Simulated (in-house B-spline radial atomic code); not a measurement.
Whole-atom quantities along the 61-electron series, configuration [Kr] 4d10 4f14 5s1. Breit and QED terms are first order and not part of the total energy; the density at the nucleus is averaged over the nuclear charge. Computed with a radial B-spline atomic code at the basis-set limit: Dirac-Hartree-Fock, average of the configuration, finite nuclei.

For ions that NIST doesn't list, the configuration is carried over from the isoelectronic series.

```json
{"ion": "Po23+", "Z": "84", "E/Z² (Eh)": "-3.1206", "Σ<r²> (bohr²)": "7.1489", "n(0)/Z³ (bohr⁻³)": "4.8626", "Lamb diamagnetic shielding (ppm)": "11534", "repulsion over attraction": "0.12291", "Breit energy (eV)": "712.93", "self-energy (eV)": "628.65", "vacuum polarisation (eV)": "-131.19", "Dirac less non-relativistic energy (Eh)": "-1549.04"}
{"ion": "At24+", "Z": "85", "E/Z² (Eh)": "-3.1384", "Σ<r²> (bohr²)": "6.8384", "n(0)/Z³ (bohr⁻³)": "5.0992", "Lamb diamagnetic shielding (ppm)": "11749.7", "repulsion over attraction": "0.12151", "Breit energy (eV)": "743.42", "self-energy (eV)": "659.82", "vacuum polarisation (eV)": "-139.83", "Dirac less non-relativistic energy (Eh)": "-1636.81"}
{"ion": "Rn25+", "Z": "86", "E/Z² (Eh)": "-3.1561", "Σ<r²> (bohr²)": "6.5487", "n(0)/Z³ (bohr⁻³)": "5.2702", "Lamb diamagnetic shielding (ppm)": "11967.7", "repulsion over attraction": "0.12012", "Breit energy (eV)": "774.84", "self-energy (eV)": "692.33", "vacuum polarisation (eV)": "-148.85", "Dirac less non-relativistic energy (Eh)": "-1728.29"}
{"ion": "Fr26+", "Z": "87", "E/Z² (Eh)": "-3.1738", "Σ<r²> (bohr²)": "6.2776", "n(0)/Z³ (bohr⁻³)": "5.5188", "Lamb diamagnetic shielding (ppm)": "12189.4", "repulsion over attraction": "0.11873", "Breit energy (eV)": "807.33", "self-energy (eV)": "726.3", "vacuum polarisation (eV)": "-158.58", "Dirac less non-relativistic energy (Eh)": "-1824.44"}
{"ion": "Ra27+", "Z": "88", "E/Z² (Eh)": "-3.1916", "Σ<r²> (bohr²)": "6.0236", "n(0)/Z³ (bohr⁻³)": "5.7708", "Lamb diamagnetic shielding (ppm)": "12414.2", "repulsion over attraction": "0.11735", "Breit energy (eV)": "840.85", "self-energy (eV)": "761.77", "vacuum polarisation (eV)": "-168.91", "Dirac less non-relativistic energy (Eh)": "-1925.01"}
{"ion": "Ac28+", "Z": "89", "E/Z² (Eh)": "-3.2094", "Σ<r²> (bohr²)": "5.785", "n(0)/Z³ (bohr⁻³)": "6.0805", "Lamb diamagnetic shielding (ppm)": "12642.7", "repulsion over attraction": "0.11598", "Breit energy (eV)": "875.48", "self-energy (eV)": "798.85", "vacuum polarisation (eV)": "-179.99", "Dirac less non-relativistic energy (Eh)": "-2030.52"}
{"ion": "Th29+", "Z": "90", "E/Z² (Eh)": "-3.2271", "Σ<r²> (bohr²)": "5.5607", "n(0)/Z³ (bohr⁻³)": "6.3127", "Lamb diamagnetic shielding (ppm)": "12874", "repulsion over attraction": "0.11462", "Breit energy (eV)": "911.15", "self-energy (eV)": "837.55", "vacuum polarisation (eV)": "-191.55", "Dirac less non-relativistic energy (Eh)": "-2140.33"}
{"ion": "Pa30+", "Z": "91", "E/Z² (Eh)": "?", "Σ<r²> (bohr²)": "?", "n(0)/Z³ (bohr⁻³)": "?", "Lamb diamagnetic shielding (ppm)": "?", "repulsion over attraction": "?", "Breit energy (eV)": "?", "self-energy (eV)": "?", "vacuum polarisation (eV)": "?", "Dirac less non-relativistic energy (Eh)": "?"}
{"ion": "U31+", "Z": "92", "E/Z² (Eh)": "-3.2628", "Σ<r²> (bohr²)": "5.1499", "n(0)/Z³ (bohr⁻³)": "6.913", "Lamb diamagnetic shielding (ppm)": "13348.6", "repulsion over attraction": "0.11191", "Breit energy (eV)": "985.99", "self-energy (eV)": "920.31", "vacuum polarisation (eV)": "-217.18", "Dirac less non-relativistic energy (Eh)": "-2375.89"}
{"ion": "Np32+", "Z": "93", "E/Z² (Eh)": "-3.2808", "Σ<r²> (bohr²)": "4.9615", "n(0)/Z³ (bohr⁻³)": "7.3484", "Lamb diamagnetic shielding (ppm)": "13592.9", "repulsion over attraction": "0.11056", "Breit energy (eV)": "1025.29", "self-energy (eV)": "964.62", "vacuum polarisation (eV)": "-231.57", "Dirac less non-relativistic energy (Eh)": "-2502.53"}
{"ion": "Pu33+", "Z": "94", "E/Z² (Eh)": "-3.2987", "Σ<r²> (bohr²)": "4.7833", "n(0)/Z³ (bohr⁻³)": "7.6112", "Lamb diamagnetic shielding (ppm)": "13839.6", "repulsion over attraction": "0.10923", "Breit energy (eV)": "1065.68", "self-energy (eV)": "1010.93", "vacuum polarisation (eV)": "-246.3", "Dirac less non-relativistic energy (Eh)": "-2633.62"}
{"ion": "Am34+", "Z": "95", "E/Z² (Eh)": "?", "Σ<r²> (bohr²)": "?", "n(0)/Z³ (bohr⁻³)": "?", "Lamb diamagnetic shielding (ppm)": "?", "repulsion over attraction": "?", "Breit energy (eV)": "?", "self-energy (eV)": "?", "vacuum polarisation (eV)": "?", "Dirac less non-relativistic energy (Eh)": "?"}
{"ion": "Cm35+", "Z": "96", "E/Z² (Eh)": "?", "Σ<r²> (bohr²)": "?", "n(0)/Z³ (bohr⁻³)": "?", "Lamb diamagnetic shielding (ppm)": "?", "repulsion over attraction": "?", "Breit energy (eV)": "?", "self-energy (eV)": "?", "vacuum polarisation (eV)": "?", "Dirac less non-relativistic energy (Eh)": "?"}
{"ion": "Bk36+", "Z": "97", "E/Z² (Eh)": "-3.3532", "Σ<r²> (bohr²)": "4.3024", "n(0)/Z³ (bohr⁻³)": "8.9617", "Lamb diamagnetic shielding (ppm)": "14611.8", "repulsion over attraction": "0.10525", "Breit energy (eV)": "1195.03", "self-energy (eV)": "1163.1", "vacuum polarisation (eV)": "-298.06", "Dirac less non-relativistic energy (Eh)": "-3066.8"}
{"ion": "Cf37+", "Z": "98", "E/Z² (Eh)": "-3.3716", "Σ<r²> (bohr²)": "4.158", "n(0)/Z³ (bohr⁻³)": "9.4202", "Lamb diamagnetic shielding (ppm)": "14878.8", "repulsion over attraction": "0.10394", "Breit energy (eV)": "1240.88", "self-energy (eV)": "1218.44", "vacuum polarisation (eV)": "-317.5", "Dirac less non-relativistic energy (Eh)": "-3224.11"}
{"ion": "Es38+", "Z": "99", "E/Z² (Eh)": "-3.3901", "Σ<r²> (bohr²)": "4.0206", "n(0)/Z³ (bohr⁻³)": "9.9316", "Lamb diamagnetic shielding (ppm)": "15151.4", "repulsion over attraction": "0.10263", "Breit energy (eV)": "1288.19", "self-energy (eV)": "1276.29", "vacuum polarisation (eV)": "-338.34", "Dirac less non-relativistic energy (Eh)": "-3388.7"}
{"ion": "Fm39+", "Z": "100", "E/Z² (Eh)": "-3.4087", "Σ<r²> (bohr²)": "3.8897", "n(0)/Z³ (bohr⁻³)": "10.443", "Lamb diamagnetic shielding (ppm)": "15429.5", "repulsion over attraction": "0.10134", "Breit energy (eV)": "1336.99", "self-energy (eV)": "1336.79", "vacuum polarisation (eV)": "-360.47", "Dirac less non-relativistic energy (Eh)": "-3560.46"}
{"ion": "Md40+", "Z": "101", "E/Z² (Eh)": "-3.4275", "Σ<r²> (bohr²)": "3.765", "n(0)/Z³ (bohr⁻³)": "11.024", "Lamb diamagnetic shielding (ppm)": "15714", "repulsion over attraction": "0.10004", "Breit energy (eV)": "1387.38", "self-energy (eV)": "1400.13", "vacuum polarisation (eV)": "-384.26", "Dirac less non-relativistic energy (Eh)": "-3740.23"}
{"ion": "No41+", "Z": "102", "E/Z² (Eh)": "-3.4465", "Σ<r²> (bohr²)": "3.646", "n(0)/Z³ (bohr⁻³)": "11.644", "Lamb diamagnetic shielding (ppm)": "16004.9", "repulsion over attraction": "0.098749", "Breit energy (eV)": "1439.38", "self-energy (eV)": "1466.49", "vacuum polarisation (eV)": "-409.7", "Dirac less non-relativistic energy (Eh)": "-3928.12"}
{"ion": "Lr42+", "Z": "103", "E/Z² (Eh)": "-3.4656", "Σ<r²> (bohr²)": "3.5323", "n(0)/Z³ (bohr⁻³)": "12.245", "Lamb diamagnetic shielding (ppm)": "16301.8", "repulsion over attraction": "0.097467", "Breit energy (eV)": "1493", "self-energy (eV)": "1536.05", "vacuum polarisation (eV)": "-436.63", "Dirac less non-relativistic energy (Eh)": "-4123.97"}
{"ion": "Rf43+", "Z": "104", "E/Z² (Eh)": "-3.4849", "Σ<r²> (bohr²)": "3.4237", "n(0)/Z³ (bohr⁻³)": "12.95", "Lamb diamagnetic shielding (ppm)": "16606.5", "repulsion over attraction": "0.096184", "Breit energy (eV)": "1548.41", "self-energy (eV)": "1609.13", "vacuum polarisation (eV)": "-465.74", "Dirac less non-relativistic energy (Eh)": "-4329.16"}
{"ion": "Db44+", "Z": "105", "E/Z² (Eh)": "-3.5044", "Σ<r²> (bohr²)": "3.3199", "n(0)/Z³ (bohr⁻³)": "13.704", "Lamb diamagnetic shielding (ppm)": "16918.8", "repulsion over attraction": "0.094904", "Breit energy (eV)": "1605.63", "self-energy (eV)": "1685.99", "vacuum polarisation (eV)": "-496.92", "Dirac less non-relativistic energy (Eh)": "-4543.63"}
{"ion": "Sg45+", "Z": "106", "E/Z² (Eh)": "-3.5242", "Σ<r²> (bohr²)": "3.2205", "n(0)/Z³ (bohr⁻³)": "14.513", "Lamb diamagnetic shielding (ppm)": "17239", "repulsion over attraction": "0.093628", "Breit energy (eV)": "1664.73", "self-energy (eV)": "1766.97", "vacuum polarisation (eV)": "-530.33", "Dirac less non-relativistic energy (Eh)": "-4767.81"}
{"ion": "Bh46+", "Z": "107", "E/Z² (Eh)": "-3.5442", "Σ<r²> (bohr²)": "3.1253", "n(0)/Z³ (bohr⁻³)": "15.38", "Lamb diamagnetic shielding (ppm)": "17567.7", "repulsion over attraction": "0.092354", "Breit energy (eV)": "1725.78", "self-energy (eV)": "1852.37", "vacuum polarisation (eV)": "-566.17", "Dirac less non-relativistic energy (Eh)": "-5002.16"}
{"ion": "Hs47+", "Z": "108", "E/Z² (Eh)": "-3.5645", "Σ<r²> (bohr²)": "3.034", "n(0)/Z³ (bohr⁻³)": "16.341", "Lamb diamagnetic shielding (ppm)": "17905.7", "repulsion over attraction": "0.091079", "Breit energy (eV)": "1788.9", "self-energy (eV)": "1941.41", "vacuum polarisation (eV)": "-604.78", "Dirac less non-relativistic energy (Eh)": "-5247.43"}
```

(1) Fill in the row of Pa30+.

(2) Fill in the row of Am34+.

(3) Fill in the row of Cm35+.

(4) With what power of Z does the column «vacuum polarisation (eV)» change over this range?

Answers

(1) E/Z² (Eh): -3.245; Σ<r²> (bohr²): 5.3493; n(0)/Z³ (bohr⁻³): 6.6818; Lamb diamagnetic shielding (ppm): 13110.1; repulsion over attraction: 0.11325; Breit energy (eV): 948.04; self-energy (eV): 878.03; vacuum polarisation (eV): -204.18; Dirac less non-relativistic energy (Eh): -2255.96.

(2) E/Z² (Eh): -3.3167; Σ<r²> (bohr²): 4.6145; n(0)/Z³ (bohr⁻³): 8.0002; Lamb diamagnetic shielding (ppm): 14091.8; repulsion over attraction: 0.1079; Breit energy (eV): 1107.43; self-energy (eV): 1059.4; vacuum polarisation (eV): -262.33; Dirac less non-relativistic energy (Eh): -2771.41.

(3) E/Z² (Eh): -3.335; Σ<r²> (bohr²): 4.4544; n(0)/Z³ (bohr⁻³): 8.5042; Lamb diamagnetic shielding (ppm): 14349.7; repulsion over attraction: 0.10657; Breit energy (eV): 1150.58; self-energy (eV): 1110.12; vacuum polarisation (eV): -279.74; Dirac less non-relativistic energy (Eh): -2916.1.

(4) A fit of the logarithm of its size against log Z from Z = 84 to 108 has slope 6.07.

Timing: 50 timed runs behind this needed 0.06 to 1.6 s of wall time each (median 0.4 s), on one thread (processor not recorded).
